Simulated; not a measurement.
Results of a calculation; reference values are marked as such.
The neon ion Ne3+, 7 electrons, occupied as 1s1 2s2 2p3 3s1 (not the ground configuration). Code: a radial shooting solver on a logarithmic mesh with Libxc functionals. Model: non-relativistic Kohn-Sham, TASK exchange with Perdew-Wang LDA correlation, spin-polarised, spherical densities, point nucleus; open shells are filled with parallel spins first; meta-GGA in the generalised Kohn-Sham scheme.

Normalised radial functions P(r) = r R(r), r in bohr:

r	2p up
0.009981	0.0043
0.01259	0.0068
0.01587	0.0106
0.01986	0.0163
0.02504	0.0253
0.03158	0.0390
0.03983	0.0595
0.04983	0.0887
0.06284	0.1323
0.07925	0.1944
0.09915	0.2766
0.125	0.3891
0.1577	0.5300
0.1989	0.6948
0.2488	0.8676
0.3138	1.0382
0.3957	1.1650
0.499	1.2083
0.6243	1.1431
0.7873	0.9640
0.9929	0.7071
1.252	0.4370
1.567	0.2267
1.976	0.0974
2.491	0.0305
3.117	0.0081
3.931	0.0016
4.957	0.0002
6.252	0.0000

2p up: eigenvalue -112.51 eV, 0 radial nodes, <r> = 0.645 bohr, 90 % of the charge inside 1.06 bohr.

Empty levels of this run are not shown, since the potential may be unsettled where no density lies.

Timing: the calculation behind this took 0.07 s of wall time on one thread (processor not recorded).
